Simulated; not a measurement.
Reaction (ligand exchange at the Si–S bond): `CO[SiH](F)S[SiH2]Cl` + CH₃SH → `CO[SiH](F)SC` + `S[SiH2]Cl`

Computed with an electronic-structure code on PBE0-D4/def2-TZVP structures; ΔE is electronic, products minus reactants. CCSD(T)/CBS is the MP2 limit (def2-TZVPP, def2-QZVPP) plus CCSD(T) − MP2 in def2-TZVPP, frozen cores. This one scheme is used for every species. Functionals use def2-TZVPP. One conformer a species, not always the lowest.

```tsv
level	ΔE (kcal/mol)
ωB97M-V	1.2
B2PLYP	0.7
PBE0	0.7
CCSD/def2-TZVPP	1.1
```

(1) What does CCSD(T)/CBS give? (Estimate.)

Largest T1 diagnostic among the species: 0.011.

Results:

(1) The calculation gave: +1.3 kcal/mol. The listed levels differ from it by -0.1, -0.6, -0.6, -0.2 kcal/mol.

The D4 term adds +0.9 kcal/mol with B3LYP and +0.5 kcal/mol with PBE0; it sums over pairs of atoms, weighted by their polarisabilities, and B3LYP, whose exchange is more repulsive, gets the larger term.

B3LYP here is the variant with VWN-RPA as its local correlation; programs differ in this.

CCSD(T)/CBS has its own doubt, a few kJ/mol and more with outer-core shells, so smaller differences from it don't rank the levels.

Wall times of runs on species here: PBE0-D4/def2-TZVP vibrational analysis (2 runs), 7.5 to 44 s each. They ran on 2 to 4 threads of Intel Xeon 6975P-C (where recorded). Some shared hosts; development build.
